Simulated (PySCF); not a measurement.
In(NCMe)H3, C2H6InN.
Bonds: In1–N2, N2–C3, C3–C4. Hydrogens: H8, H9, H10 on In1; H5, H6, H7 on C4.

Computed by this run: PBE0-D3(BJ)/def2-SVP geometry optimisation, gas phase, def2 core potentials past Kr in PySCF 2.14.0; density fitting, grid level 1; the optimiser is geomeTRIC in internal coordinates, started from a GFN2-xTB structure with every atom displaced at random (about 0.03 Å).

Step 0: E = -8826.7139 eV
```
atom  x, y, z in Å  |  force x, y, z in eV/Å
In1     0.0626   -0.0715   -2.5322   -0.586   1.330  -0.718
N2     -0.0301   -0.0135   -0.3084   -0.234  -0.092  -2.737
C3     -0.0673   -0.0084    0.8171    1.277   0.096   3.795
C4      0.1010    0.0022    2.2583   -4.707  -0.882  -0.515
H5     -1.0316   -0.0588    2.6074    2.117   0.119  -0.139
H6      0.4762    0.9148    2.6252    0.904   1.406   0.489
H7      0.5743   -0.8839    2.6285    0.707  -0.680   0.225
H8      1.7247    0.0235   -2.7243    0.790  -0.026  -0.107
H9     -0.8428    1.4720   -2.6663    0.226  -0.351  -0.094
H10    -0.8424   -1.4532   -2.7010   -0.492  -0.920  -0.198
```

Step 1: E = -8827.1928 eV
```
atom  x, y, z in Å  |  force x, y, z in eV/Å
In1     0.0424   -0.0393   -2.6171   -0.100   0.050  -0.366
N2     -0.0027   -0.0063   -0.2634   -0.089  -0.060   0.172
C3     -0.0295   -0.0072    0.8883    0.329   0.033   0.131
C4      0.0295   -0.0050    2.3367   -0.732  -0.047  -0.059
H5     -0.9972   -0.0609    2.7384    0.076   0.015  -0.052
H6      0.4711    0.9327    2.6969    0.225  -0.075   0.025
H7      0.5634   -0.8955    2.6910    0.233   0.093   0.039
H8      1.7755    0.0491   -2.8451   -0.126  -0.122   0.069
H9     -0.8306    1.4618   -2.7898   -0.013   0.020  -0.008
H10    -0.8972   -1.5062   -2.8315    0.196   0.093   0.049
```

**Question.** Estimate the geometry and energy of step 2. (The exact step hangs on the optimiser's Hessian estimate; all steps are aligned on step 1, rigid shifts and turns removed.)

**Answer.** E = -8827.2258 eV, largest force 0.290 eV/Å
```
atom  x, y, z in Å  |  force x, y, z in eV/Å
In1     0.0354   -0.0198   -2.6476   -0.108   0.084  -0.151
N2      0.0146   -0.0030   -0.2550   -0.038  -0.031   0.286
C3     -0.0063   -0.0068    0.8987    0.078   0.017  -0.177
C4      0.0110   -0.0083    2.3465    0.023   0.008  -0.037
H5     -1.0101   -0.0632    2.7400   -0.140  -0.001   0.005
H6      0.4786    0.9194    2.7099    0.043  -0.088   0.015
H7      0.5702   -0.8852    2.7047    0.053   0.075   0.027
H8      1.7641    0.0143   -2.8424   -0.023  -0.038   0.021
H9     -0.8595    1.4696   -2.8156    0.041  -0.001  -0.003
H10    -0.8735   -1.4939   -2.8349    0.071  -0.025   0.014
```

The energy changes by -0.0331 eV. The first-order estimate −F·Δx gives -0.0519 eV and the mean of the old and new forces, exact on a quadratic surface, -0.0333 eV. The step makes an angle of 54° with the force vector and moves no atom by more than 0.039 Å.

What follows is the cost of the whole optimisation. Hardware: an AMD EPYC 7R13 with one thread, on a shared host. Cost: 20 s, 0.39 GiB resident at most.
